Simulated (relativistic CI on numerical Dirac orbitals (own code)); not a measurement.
Level scheme of Og57+

Method of calculation: Dirac-Coulomb-Breit CI, separate exchange-only KLI orbitals for each configuration, model QED (radiative potential, 1s self-energy scaled to tabulated hydrogen-like ionisation energies up to Z = 110 and extrapolated), unscaled Slater integrals (own radial code, finite nucleus).

Configurations in the expansion (outside the closed core [Kr]): 4d10 4f14 5s, 4d10 4f14 5p, 4d10 4f13 5s2, 4d10 4f14 5d, 4d10 4f14 5f, 4d10 4f14 5g, 4d10 4f13 5s 5p, 4d9 4f14 5s2, 4d10 4f14 6s, 4d10 4f13 5s 5d, 4d10 4f14 6p, 4d9 4f14 5s 5p, 4d10 4f13 5s 5f, 4d10 4f14 6d, 4d10 4f13 5s 6s, 4d10 4f13 5s 5g. Double excitations out of closed p, d and f shells are left out; levels of such configurations are missing from the list, as are those of other unlisted configurations, and high levels can miss mixing partners.

The lowest level is 4d10 4f14 5s 2S_1/2, with 100 % of that term; Hund's rules for 4d10 4f14 5s give 2S with J = 1/2, in agreement.

| No. | Configuration | Term | J | E (eV) | % | Landé g | jj configuration (%) |
| --- | --- | --- | --- | --- | --- | --- | --- |
| 1 | 4d10 4f14 5s | 2S | 1/2 | 0.00 | 100 | 1.992 | 5s (100) |
| 2 | 4d10 4f14 5p | 2P° | 1/2 | 126.17 | 100 | 0.656 | 5p1/2 (100) |
| 3 | 4d10 4f13 5s2 | 2F° | 7/2 | 445.12 | 100 | 1.132 | 4f7/2^7 (100) |
| 4 | 4d10 4f13 5s2 | 2F° | 5/2 | 495.66 | 100 | 0.845 | 4f5/2^5 4f7/2^8 (100) |
| 5 | 4d10 4f14 5p | 2P° | 3/2 | 529.01 | 100 | 1.327 | 5p3/2 (100) |
| 6 | 4d10 4f13 5s 5p | 4D | 7/2 | 557.27 | 31 | 1.173 | 4f7/2^7 5s 5p1/2 (100) |
| 7 | 4d10 4f13 5s 5p | 2G | 9/2 | 566.44 | 42 | 1.176 | 4f7/2^7 5s 5p1/2 (100) |
| 8 | 4d10 4f13 5s 5p | 2G | 7/2 | 566.86 | 33 | 1.106 | 4f7/2^7 5s 5p1/2 (100) |
| 9 | 4d10 4f13 5s 5p | 2D | 5/2 | 566.98 | 40 | 1.079 | 4f7/2^7 5s 5p1/2 (100) |
| 10 | 4d10 4f13 5s 5p | 4G | 5/2 | 608.09 | 55 | 0.767 | 4f5/2^5 4f7/2^8 5s 5p1/2 (100) |
| 11 | 4d10 4f13 5s 5p | 2G | 7/2 | 617.23 | 42 | 0.982 | 4f5/2^5 4f7/2^8 5s 5p1/2 (100) |
| 12 | 4d10 4f13 5s 5p | 2F | 5/2 | 618.16 | 29 | 0.977 | 4f5/2^5 4f7/2^8 5s 5p1/2 (100) |
| 13 | 4d10 4f13 5s 5p | 4F | 3/2 | 618.41 | 46 | 0.652 | 4f5/2^5 4f7/2^8 5s 5p1/2 (100) |
| 14 | 4d10 4f14 5d | 2D | 3/2 | 720.27 | 100 | 0.793 | 5d3/2 (100) |
| 15 | 4d10 4f14 5d | 2D | 5/2 | 785.16 | 100 | 1.194 | 5d5/2 (100) |
| 16 | 4d10 4f13 5s 5p | 4G | 11/2 | 963.44 | 100 | 1.263 | 4f7/2^7 5s 5p3/2 (100) |
| 17 | 4d10 4f13 5s 5p | 2D | 3/2 | 965.99 | 74 | 0.859 | 4f7/2^7 5s 5p3/2 (100) |
| 18 | 4d10 4f13 5s 5p | 4D | 5/2 | 966.67 | 38 | 1.146 | 4f7/2^7 5s 5p3/2 (100) |
| 19 | 4d10 4f13 5s 5p | 2F | 7/2 | 967.81 | 35 | 1.220 | 4f7/2^7 5s 5p3/2 (100) |
| 20 | 4d10 4f13 5s 5p | 4F | 9/2 | 967.97 | 55 | 1.234 | 4f7/2^7 5s 5p3/2 (100) |
| 21 | 4d10 4f13 5s 5p | 2D | 5/2 | 976.66 | 62 | 1.107 | 4f7/2^7 5s 5p3/2 (93) |
| 22 | 4d10 4f13 5s 5p | 2G | 9/2 | 980.40 | 71 | 1.145 | 4f7/2^7 5s 5p3/2 (100) |
| 23 | 4d10 4f13 5s 5p | 2F | 7/2 | 983.55 | 66 | 1.115 | 4f7/2^7 5s 5p3/2 (100) |
| 24 | 4d10 4f13 5s 5p | 4D | 1/2 | 1012.28 | 100 | -0.019 | 4f5/2^5 4f7/2^8 5s 5p3/2 (100) |
| 25 | 4d10 4f13 5s 5p | 4D | 3/2 | 1014.79 | 65 | 0.955 | 4f5/2^5 4f7/2^8 5s 5p3/2 (100) |
| 26 | 4d10 4f14 5f | 2F° | 5/2 | 1015.03 | 100 | 0.851 | 5f5/2 (100) |
| 27 | 4d10 4f13 5s 5p | 2G | 9/2 | 1016.25 | 59 | 1.132 | 4f5/2^5 4f7/2^8 5s 5p3/2 (100) |
| 28 | 4d10 4f13 5s 5p | 4F | 5/2 | 1017.86 | 48 | 1.061 | 4f5/2^5 4f7/2^8 5s 5p3/2 (100) |
| 29 | 4d10 4f13 5s 5p | 4F | 7/2 | 1018.55 | 32 | 1.091 | 4f5/2^5 4f7/2^8 5s 5p3/2 (100) |
| 30 | 4d10 4f13 5s 5p | 2D | 3/2 | 1028.95 | 70 | 0.680 | 4f5/2^5 4f7/2^8 5s 5p3/2 (99) |
| 31 | 4d10 4f13 5s 5p | 2F | 5/2 | 1031.29 | 45 | 0.977 | 4f5/2^5 4f7/2^8 5s 5p3/2 (60) |
| 32 | 4d10 4f13 5s 5p | 2G | 7/2 | 1031.35 | 68 | 0.953 | 4f5/2^5 4f7/2^8 5s 5p3/2 (100) |
| 33 | 4d10 4f14 5f | 2F° | 7/2 | 1033.86 | 100 | 1.138 | 5f7/2 (100) |
| 34 | 4d9 4f14 5s2 | 2D | 5/2 | 1038.02 | 57 | 1.079 | 4d5/2^5 (57) |
| 35 | 4d9 4f14 5s 5p | 4P° | 5/2 | 1135.73 | 31 | 1.384 | 4d5/2^5 5s 5p1/2 (77) |
| 36 | 4d9 4f14 5s 5p | 2P° | 3/2 | 1144.01 | 27 | 1.161 | 4d5/2^5 5s 5p1/2 (69) |
| 37 | 4d9 4f14 5s 5p | 2F° | 5/2 | 1147.20 | 41 | 1.040 | 4d5/2^5 5s 5p1/2 (81) |
| 38 | 4d9 4f14 5s 5p | 2F° | 7/2 | 1147.65 | 34 | 1.237 | 4d5/2^5 5s 5p1/2 (81) |
| 39 | 4d10 4f13 5s 5d | 2H° | 9/2 | 1162.03 | 49 | 0.966 | 4f7/2^7 5s 5d3/2 (100) |
| 40 | 4d10 4f13 5s 5d | 2H° | 11/2 | 1164.39 | 48 | 1.119 | 4f7/2^7 5s 5d3/2 (99) |
| 41 | 4d10 4f13 5s 5d | 4G° | 7/2 | 1166.08 | 28 | 1.052 | 4f7/2^7 5s 5d3/2 (93) |
| 42 | 4d10 4f13 5s 5d | 4P° | 5/2 | 1166.42 | 26 | 1.322 | 4f7/2^7 5s 5d3/2 (79) |
| 43 | 4d10 4f13 5s 5d | 2G° | 9/2 | 1168.00 | 34 | 1.148 | 4f7/2^7 5s 5d3/2 (99) |
| 44 | 4d10 4f13 5s 5d | 4D° | 7/2 | 1170.57 | 27 | 1.163 | 4f7/2^7 5s 5d3/2 (88) |
| 45 | 4d10 4f13 5s 5d | 2D° | 5/2 | 1172.11 | 25 | 1.121 | 4f7/2^7 5s 5d3/2 (78) |

Energies count from the lowest computed level; ° marks odd parity. Filled j subshells are mostly left out of the jj labels.

The mean weight of the leading LS term, summed over parents, in these 45 levels is 59 %, and that of the leading jj configuration (from the same eigenvectors) 94 %, so jj coupling describes them better and the LS labels are nominal.

At this charge energies of transitions that change n are usually good to better than 1 %, and those within a shell (Δn = 0) to a few per cent.

LS names give the leading component of a level, which can be under half, so a name can repeat, a term be missing and a line seem to break the LS rules.

Cost: the calculation behind this needed 0.95 s on one thread of Arm Neoverse V2. The host was shared, so the time is rough.
